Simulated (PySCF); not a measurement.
## SiGeH4Cl2O

The system: SiGeH4Cl2O, a small molecule; neutral, singlet. The structure, one conformer, was relaxed in the gas phase by PBE0-D3(BJ)/def2-SVP. No frequency run checks that it is a minimum.

SMILES: [SiH3][O][GeH]([Cl])[Cl]

Coordinates in Å:
```
Ge1    -1.539    0.300    0.078
O2      0.024    0.015    0.799
Si3     1.562   -0.266    0.193
Cl4    -1.286    1.682   -1.544
Cl5    -2.254   -1.542   -0.747
H6     -2.500    0.842    1.126
H7      2.346   -0.913    1.280
H8      2.201    1.024   -0.197
H9      1.490   -1.166   -0.996
```

Shieldings: GIAO PBE0/pcSseg-2. Shifts are against computed references at the same level: H TMS (σ 31.24 ppm), Si TMS (σ 341.3 ppm). Core levels by delta-SCF with SCAN, pcX-2 on the ionised atom and pcseg-1 elsewhere, spin-free X2C (2p3/2 is the spin-free 2p value less a third of a first-order spin-orbit splitting); from the vacuum level, for chosen atoms.

Question: Give the NMR and core-level values of the distinct atoms.

Answer: 
```csv
atoms,bonded to,σ (ppm),δ (ppm),core level (eV)
Ge1,2 Cl + 1 O + 1 H,1295.0,-,-
O2,1 Ge + 1 Si,251.1,-,1s 538.14
Si3,1 O + 3 H,377.0,-35.7,2p3/2 107.77
Cl4,1 Ge,829.5,-,2p3/2 206.11
Cl5,1 Ge,828.5,-,2p3/2 206.10
H6,1 Ge,24.73,6.51,-
H7 H8 H9,1 Si,26.12,5.12,-
```

Values are those of this one static structure, with the three H of a rotating XH3 group averaged; atoms that internal rotation interchanges would show their mean in an NMR spectrum.

Question: By CAM-B3LYP/def2-SVPD (TDDFT singlets, Tamm-Dancoff triplets, ionisation by delta-SCF), where does absorption start, and what does vertical ionisation take?

Answer: The lowest singlet lies at 6.96 eV (f 0.006), the strongest of the first 6 at 7.28 eV (f 0.056), the lowest triplet at 6.46 eV; vertical ionisation takes 11.31 eV.

Shieldings and excitations lack spin-orbit coupling, which matters at and next to atoms heavier than Zn.

Timing: 3 timed runs behind this (inputs of 9 atoms) needed 14 s to 2 min of wall time each, on one thread of Intel Xeon 6975P-C. Of these: PBE0/pcSseg-2 NMR shielding, 33 s; TDDFT CAM-B3LYP/def2-SVPD, 2 min. Each time covers all that its run computed. The hosts were shared with other jobs.
